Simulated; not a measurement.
Results of a calculation; reference values are marked as such.
All-electron atom: W42+ in [Ar] 3d10 4s2 4p2. Code: a radial shooting solver on a logarithmic mesh with Libxc functionals. Model: scalar-relativistic Kohn-Sham, LDA (Slater exchange, Perdew-Wang correlation), spin-polarised, spherical densities, point nucleus; open shells are filled with parallel spins first (spin-orbit coupling, left out, can overturn this in heavy ions).

Local quantities along the radius. ELF = 1/(1 + alpha^2) is the electron localisation function; alpha = (tau - tau_W)/tau_unif compares the Pauli kinetic energy density with that of the uniform gas (summed over spins); -r V(r) is the screened charge that the Kohn-Sham potential of spin up presents (atomic units). tau is taken from the large components.

r (bohr)    ELF    alpha  -r V(r)
0.001237  0.999  0.02375    73.53
0.001395  0.999  0.02454    73.47
0.001572  0.999  0.02550    73.40
0.001773  0.999  0.02666    73.32
0.001999  0.999  0.02809    73.23
0.002254  0.999  0.02982    73.13
0.002541  0.999  0.03193    73.02
0.002865  0.999  0.03452    72.89
0.00323   0.999  0.03771    72.75
0.003642  0.998  0.04168    72.59
0.004107  0.998  0.04666    72.41
0.004593  0.997  0.05250    72.22
0.005179  0.996  0.06047    72.00
0.005839  0.995  0.07082    71.76
0.006584  0.993  0.08450    71.48
0.007423  0.990   0.1029    71.18
0.00837   0.984   0.1279    70.85
0.009437  0.974   0.1627    70.48
0.01064   0.957   0.2119    70.07
0.012     0.926   0.2819    69.62
0.01353   0.873   0.3823    69.13
0.01525   0.785   0.5240    68.59
0.0172    0.661   0.7165    68.01
0.01939   0.523   0.9558    67.38
0.02186   0.407    1.206    66.69
0.02465   0.341    1.391    65.94
0.02779   0.330    1.426    65.14
0.03133   0.373    1.296    64.28
0.03533   0.464    1.074    63.35
0.03983   0.578   0.8542    62.37
0.04491   0.677   0.6905    61.33
0.05063   0.737   0.5966    60.23
0.05709   0.753   0.5729    59.07
0.06437   0.719   0.6256    57.88
0.07258   0.626   0.7736    56.64
0.08183   0.486    1.028    55.37
0.09226   0.366    1.317    54.07
0.104     0.328    1.433    52.78
0.1173    0.390    1.252    51.49
0.1322    0.529   0.9442    50.23
0.1491    0.670   0.7024    49.02
0.1681    0.754   0.5719    47.88
0.1895    0.775   0.5391    46.85
0.212     0.736   0.5993    46.01
0.239     0.604   0.8099    45.23
0.2695    0.390    1.252    44.59
0.3039    0.244    1.760    44.08
0.3426    0.256    1.706    43.70
0.3863    0.432    1.147    43.42
0.4356    0.669   0.7033    43.19
0.4911    0.789   0.5177    42.99
0.5537    0.786   0.5221    42.81
0.6243    0.660   0.7182    42.63
0.7039    0.379    1.279    42.47
0.7936    0.109    2.855    42.32
0.8948    0.016    7.925    42.20
1.009     0.001    27.66    42.12
1.138     0.000    123.8    42.06

On this mesh the ELF has minima near r = 0.028, 0.10, 0.30 bohr, which separate the shells, and maxima near 0.057 (0.75), 0.19 (0.77), 0.49 (0.79).

The run behind this took 0.24 s of wall time on one thread (processor not recorded).
